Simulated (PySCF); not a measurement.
Stepwise substitution at one centre (B N(CH3)2-H). All species are isolated molecules in the gas phase. One relaxed conformer stands for each flexible species; it need not be the lowest. Strings in code marks are SMILES.

The HOMO–LUMO gap from two functionals at the same geometries (PBE0-D4/def2-SVP), both in PySCF: PBE-D3(BJ)/def2-TZVP and B3LYP-D3(BJ)/def2-TZVP. B3LYP has the VWN-RPA correlation part, as in Gaussian. 

```json
[
 {"species": "0 of 3 N(CH3)2 replaced by H", "PBE-D3(BJ)/def2-TZVP (eV)": "4.64", "B3LYP-D3(BJ)/def2-TZVP (eV)": "6.16"},
 {"species": "1 of 3 N(CH3)2 replaced by H", "PBE-D3(BJ)/def2-TZVP (eV)": "4.91", "B3LYP-D3(BJ)/def2-TZVP (eV)": "6.38"},
 {"species": "2 of 3 N(CH3)2 replaced by H (`N(C)(C)B` (H–B–N–C torsion 0°))", "PBE-D3(BJ)/def2-TZVP (eV)": "5.42", "B3LYP-D3(BJ)/def2-TZVP (eV)": "7.11"},
 {"species": "3 of 3 N(CH3)2 replaced by H (`B`)", "PBE-D3(BJ)/def2-TZVP (eV)": "5.38", "B3LYP-D3(BJ)/def2-TZVP (eV)": "7.46"}
]
```

Over these rows, drawn at random from the members with no instability flagged (it was tested for open shells, ions and some series alone), PBE minus B3LYP-D3(BJ): mean -1.69 eV, from -2.08 eV to -1.47 eV.
